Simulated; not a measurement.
Reaction (ligand exchange at the Si–C bond): `C/C=C/[SiH2]C` + `N=C(O)F` → `C[SiH2]OC(=N)F` + `C=CC`

Gas-phase electronic energies from the program, PBE0-D4/def2-TZVP geometries. CCSD(T)/CBS adds triple-zeta CCSD(T) − MP2 to the extrapolated MP2 energy (def2 sets, frozen cores). DFT in def2-TZVPP. One conformer a species, not always the lowest.

CCSD(T)/CBS gives -73.7 kJ/mol.

(1) Another level gave -74.7 kJ/mol. Which?
A. BHLYP/def2-TZVPP
B. PBE0-D4/def2-TZVPP
C. B2PLYP/def2-TZVPP
D. r2SCAN-D4/def2-TZVPP

Largest T1 diagnostic among the species: 0.013.

## Answers

(1) C. B2PLYP -74.7, BHLYP -79.6, PBE0-D4 -63.3, r2SCAN-D4 -70.1 kJ/mol.

From BLYP to BHLYP (50 % exact exchange), in def2-TZVPP and without D4, ΔE moves by −7.6 kJ/mol. At CCSD(T), def2-SVP lies +13.7 kJ/mol from the extrapolated value and def2-TZVPP +1.3 kJ/mol. Leaving LDA and LC-ωPBE aside and taking each functional with its dispersion term where it has one, the values, not all of them listed here, spread over 19.6 kJ/mol, from BHLYP-D4 to revPBE-D4.

CCSD(T)/CBS has its own doubt, a few kJ/mol and more with outer-core shells, so smaller differences from it don't rank the levels.

Wall times of runs on species here (6 to 15 atoms): PBE-D4/def2-TZVPP single point (4 runs), 1.1 to 4.8 s each; CCSD(T)/def2-TZVPP single point (4 runs), 11 s to 11 min each. They ran on 2 to 4 threads of various Arm Neoverse and Intel Xeon processors (where recorded). Some hosts were shared, so the times are rough. The program was a development build.
